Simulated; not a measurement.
Numerical settings for the radon ion Rn+, [Hg] 6p5. All-electron calculation, scalar-relativistic Kohn-Sham, PBE, spin-polarised, spherical densities, finite nucleus; open shells are filled with parallel spins first (spin-orbit coupling, left out, can overturn this in heavy ions); Fermi nuclear charge, rms radius 5.6915 fm. Program: a radial shooting solver on a logarithmic mesh with Libxc functionals. The defaults (mesh step 0.008 in ln r, mesh end at 40 bohr or more with all orbitals vanishing there, Anderson mixing 0.5 over 9 steps, residual threshold near 1e-9 with the energy settled to 1e-9 hartree or 1e-11 of itself, here a cap of 57 iterations) give E = -23546.958 hartree and 6p at -15.596 eV in 14 iterations. Run on one thread of a shared host, so times are rough (Intel(R) Xeon(R) Platinum 8559C): 0.29 s of CPU time, 0.29 s wall, 14 iterations on 2360 mesh points. Changes against that run (0 stands for a change within the tolerance of the run):

setting                    iterations  converged  E (mhartree)  e(6p) (meV)  CPU (s)
mesh step in ln r 0.03             14        yes      +0.00563            0     0.09
mesh step in ln r 0.005            15        yes             0            0     0.46
mesh step in ln r 0.003            18        yes             0            0     0.85
mesh end (bohr) 20                 14        yes             0            0     0.28
mesh end (bohr) 400                14        yes             0            0     0.28
residual threshold 1e-16           57         no             0            0     0.54
residual threshold 0.01            10        yes             0       +0.101     0.23
mixing 0.05                        25        yes             0            0     0.44
linear mixing, mixing 0.5          30        yes             0            0     0.54
linear mixing, mixing 1            57         no     +4.95e+05       -1e+06      3.2
mixing history 2                   19        yes             0            0     0.34
iteration cap 8                     8         no      -0.00267        -1.44     0.19

No run marked as converged misses the energy by more than 1 mhartree. A mesh that ends early acts as a hard wall.
